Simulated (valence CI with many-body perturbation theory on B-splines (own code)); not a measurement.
Results of a calculation; reference values are marked as such.
# Level structure of Pa⁵⁹⁺

Method: configuration interaction combined with many-body perturbation theory (CI+MBPT): four valence electrons over a frozen Dirac-Fock core [Ar] 3d10, a basis of 11 s, 11 p, 10 d, 8 f, 5 g, 2 h functions for each j, with the one-electron correlation potential Σ1, the two-electron term Σ2, the three-electron term Σ3, Breit, model QED; selected CI, second order for the rest, scaled by the run's own slope (own B-spline code, finite nucleus).

The last digits are not significant, and no measured levels were compared; by estimate large intervals hold to a few tenths of a per cent, small ones and those within an open d or f shell to about a per cent. Among the levels kept, up to 430 cm⁻¹ of a level comes from second order outside the variational space, and about a tenth of that is noise between levels of different J, which matters for small intervals.

Levels 91 to 135 of 181, with energies above the lowest level, (4s^2 4p1/2^2) J=0. "Leading %" is the weight of the configuration and term that name the level; weights of strongly mixed levels are sums over their largest components and can fall short. In the jj column 3d3/2^4 stands for four electrons in 3d with j = 3/2.

```tsv
No.	Configuration	Term	J	E (× 10³ cm⁻¹)	Leading %	Second component	g	Leading jj
91	4s.4p.4d2	5G°	3	9314.2	27	21 % 4s.4p.4d2 3F°	0.988	4s 4p1/2 4d3/2^2 (95 %)
92	4p3.4d	3F°	4	9337.1	47	22 % 4p3.4d 5D°	1.240	4p1/2^2 4p3/2 4d5/2 (93 %)
93	4s2.4d2	3F	4	9359.6	52	28 % 4s2.4d2 1G	1.153	4s^2 4d5/2^2 (78 %)
94	4s2.4d2	1D	2	9367.3	45	38 % 4s2.4d2 3P	1.171	4s^2 4d5/2^2 (88 %)
95	4p3.4d	3D°	2	9387.1	33	20 % 4p3.4d 3P°	1.228	4p1/2^2 4p3/2 4d5/2 (91 %)
96	4s.4p.4d2	5D°	0	9415.7	48	44 % 4s.4p.4d2 3P°		4s 4p1/2 4d3/2^2 (92 %)
97	4s2.4d2	1S	0	9448.5	64	31 % 4s2.4d2 3P		4s^2 4d5/2^2 (95 %)
98	4s.4p.4d2	3D°	1	9476.1	27	20 % 4s.4p.4d2 5F°	0.896	4s 4p1/2 4d3/2^2 (96 %)
99	4s.4p.4d2	3D°	1	9483.7	26	19 % 4s.4p.4d2 5F°	0.988	4s 4p1/2 4d3/2^2 (94 %)
100	4p3.4d	3D°	3	9486.7	39	16 % 4p3.4d 1F°	1.193	4p1/2^2 4p3/2 4d5/2 (88 %)
101	4s.4p.4d2	3D°	2	9515.8	28	20 % 4s.4p.4d2 5F°	1.146	4s 4p1/2 4d3/2^2 (92 %)
102	4p3.4d	3D°	1	9531.1	31	25 % 4p3.4d 3P°	1.051	4p1/2^2 4p3/2 4d5/2 (89 %)
103	4p4	3P	1	9566.0	93		1.460	4p1/2 4p3/2^3 (93 %)
104	4p4	1D	2	9572.7	60	28 % 4p4 3P	1.144	4p1/2 4p3/2^3 (88 %)
105	4s.4p.4d2	5G°	3	9731.0	28	16 % 4s.4p.4d2 5F°	1.105	4s 4p1/2 4d3/2 4d5/2 (84 %)
106	4s.4p.4d2	5G°	4	9747.6	27	20 % 4s.4p.4d2 3G°	1.079	4s 4p1/2 4d3/2 4d5/2 (82 %)
107	4s.4p.4d2	5D°	2	9754.1	26	11 % 4s.4p.4d2 5P°	1.209	4s 4p1/2 4d3/2 4d5/2 (90 %)
108	4s.4p.4d2	5P°	1	9774.8	38	34 % 4s.4p.4d2 5D°	1.814	4s 4p1/2 4d3/2 4d5/2 (97 %)
109	4s.4p.4d2	3H°	5	9821.1	24	17 % 4s.4p.4d2 3G°	1.107	4s 4p1/2 4d3/2 4d5/2 (76 %)
110	4s.4p.4d2	3H°	4	9852.1	36	12 % 4s.4p.4d2 3G°	0.966	4s 4p1/2 4d3/2 4d5/2 (84 %)
111	4s.4p.4d2	3G°	3	9877.4	39	12 % 4s.4p.4d2 3F°	1.010	4s 4p1/2 4d3/2 4d5/2 (86 %)
112	4s.4p2.4f	5G°	2	9888.5	16	11 % 4s.4p2.4f 5F°	0.982	4s 4p1/2 4d3/2 4d5/2 (54 %)
113	4s.4p2.4f	5G°	3	9904.8	34	16 % 4s.4p2.4f 3D°	1.051	4s 4p1/2 4p3/2 4f5/2 (78 %)
114	4s.4p2.4f	5F°	1	9912.7	44	8 % 4s.4p.4d2 3D°	0.554	4s 4p1/2 4p3/2 4f5/2 (64 %)
115	4s.4p2.4f	5G°	4	9930.4	20	14 % 4s.4p2.4f 3F°	1.187	4s 4p1/2 4p3/2 4f5/2 (50 %)
116	4s.4p2.4f	5F°	2	9932.5	20	11 % 4s.4p2.4f 5D°	0.942	4s 4p1/2 4p3/2 4f5/2 (53 %)
117	4s.4p2.4f	5F°	1	9945.1	30	25 % 4s.4p.4d2 3D°	0.635	4s 4p1/2 4d3/2 4d5/2 (56 %)
118	4s.4p.4d2	5D°	3	9952.2	10	9 % 4s.4p2.4f 3F°	1.161	4s 4p1/2 4d3/2 4d5/2 (63 %)
119	4s.4p.4d2	3P°	0	9955.7	48	25 % 4s.4p.4d2 1S°		4s 4p1/2 4d3/2 4d5/2 (93 %)
120	4s.4p2.4d	3D	2	9958.4	25	24 % 4s.4p2.4d 5P	1.390	4s 4p3/2^2 4d3/2 (95 %)
121	4s.4p2.4f	3G°	4	9963.4	30	25 % 4s.4p2.4f 5G°	1.104	4s 4p1/2 4p3/2 4f5/2 (75 %)
122	4s.4p2.4d	5P	1	9966.5	39	20 % 4s.4p2.4d 3P	1.779	4s 4p3/2^2 4d3/2 (98 %)
123	4s.4p.4d2	5D°	2	9985.3	15	10 % 4s.4p2.4f 3F°	1.213	4s 4p1/2 4d3/2 4d5/2 (73 %)
124	4s.4p2.4d	5D	3	9987.7	24	18 % 4s.4p2.4d 3F	1.302	4s 4p3/2^2 4d3/2 (94 %)
125	4s.4p.4d2	3G°	3	10020	16	9 % 4s.4p.4d2 1F°	1.053	4s 4p1/2 4d3/2 4d5/2 (63 %)
126	4s.4p2.4f	5D°	4	10035	36	18 % 4s.4p2.4f 3G°	1.241	4s 4p1/2 4p3/2 4f7/2 (66 %)
127	4s.4p2.4d	3F	4	10036	44	21 % 4s.4p2.4d 5F	1.218	4s 4p3/2^2 4d3/2 (95 %)
128	4s.4p2.4f	5G°	5	10039	56	16 % 4s.4p2.4f 3H°	1.228	4s 4p1/2 4p3/2 4f7/2 (72 %)
129	4s.4p2.4f	3F°	2	10040	13	11 % 4s.4p.4d2 5S°	1.285	4s 4p1/2 4d3/2 4d5/2 (60 %)
130	4s.4p2.4f	5D°	3	10055	21	16 % 4s.4p2.4f 3F°	1.160	4s 4p1/2 4p3/2 4f5/2 (61 %)
131	4s.4p2.4f	5D°	1	10064	27	25 % 4s.4p2.4f 3D°	1.073	4s 4p1/2 4p3/2 4f5/2 (78 %)
132	4s.4p2.4f	3G°	5	10067	38	36 % 4s.4p2.4f 5F°	1.233	4s 4p1/2 4p3/2 4f7/2 (50 %)
133	4s.4p2.4f	3G°	3	10075	24	14 % 4s.4p2.4f 5F°	1.093	4s 4p1/2 4p3/2 4f7/2 (69 %)
134	4s.4p2.4f	3P°	0	10080	59	39 % 4s.4p2.4f 5D°		4s 4p1/2 4p3/2 4f5/2 (97 %)
135	4s.4p2.4f	3D°	2	10084	22	10 % 4s.4p2.4f 5D°	1.093	4s 4p1/2 4p3/2 4f5/2 (49 %)
```

Where two levels of one J and parity lie close, their mixing, g and order are uncertain.

Run time: a run of the calculation behind this needed 2.2 min of wall time on one thread of Arm Neoverse V2. The host was shared, so the time is rough.
